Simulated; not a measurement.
The numbers below are computed, except where a source is named.
Ionisation ladder of protactinium, from Pa52+ to Pa62+. Each ion is in the ground configuration listed by NIST, and IE = E(next ion) - E(this ion). Code: a radial shooting solver on a logarithmic mesh with Libxc functionals. Model: Dirac Kohn-Sham, PBE, spin-unpolarised, spherical densities, point nucleus; open shells fill j = l - 1/2 first.

species      configuration  E (hartree)  IE, Delta-SCF (eV)  -e(HOMO) (eV)   HOMO  <r> HOMO (bohr)  IE, NIST (eV)       kind  error (eV)
Pa52+             [Kr] 4d3  -25309.3283              3046.6         3009.0  4d3/2            0.307           3040     theory        +6.6
Pa53+             [Kr] 4d2  -25197.3670              3122.2         3084.3  4d3/2            0.305           3119     theory        +3.2
Pa54+             [Kr] 4d1  -25082.6281              3198.3         3160.2  4d3/2            0.303           3193     theory        +5.3
Pa55+                 [Kr]  -24965.0929              3493.7         3457.1  4p3/2            0.315           3488     theory        +5.7
Pa56+    [Ar] 3d10 4s2 4p5  -24836.7026              3566.9         3530.3  4p3/2            0.314           3558     theory        +8.9
Pa57+    [Ar] 3d10 4s2 4p4  -24705.6200              3640.4         3603.6  4p3/2            0.313           3637     theory        +3.4
Pa58+    [Ar] 3d10 4s2 4p3  -24571.8385              3714.0         3677.1  4p3/2            0.311           3709     theory        +5.0
Pa59+    [Ar] 3d10 4s2 4p2  -24435.3533              4092.9         4052.8  4p1/2            0.286           4077     theory       +15.9
Pa60+    [Ar] 3d10 4s2 4p1  -24284.9431              4173.2         4133.0  4p1/2            0.285           4161     theory       +12.2
Pa61+        [Ar] 3d10 4s2  -24131.5815              4394.9         4355.5  4s1/2            0.289           4370     theory       +24.9
Pa62+        [Ar] 3d10 4s1  -23970.0715              4474.3         4434.5  4s1/2            0.288           4454  semi-emp.       +20.3

Reference values: NIST Atomic Spectra Database (exp. = measured, semi-emp. = semi-empirical, theory = theoretical value adopted there). The ionisation energy per charge of the ion left behind rises most, in proportion, at Pa59+ ([Ar] 3d10 4s2 4p2), from 62.948 to 68.215 eV. Spin polarisation and multiplet splitting are left out, so open shells lie too high by an amount that depends on their filling.

Beside tabulated values, note that spin-unpolarised runs miss the spin-polarisation part of the exchange energy of open shells.

Run times: 12 timed runs behind this needed 0.06 to 2.6 s of wall time each (median 0.08 s), on one thread (processor not recorded).
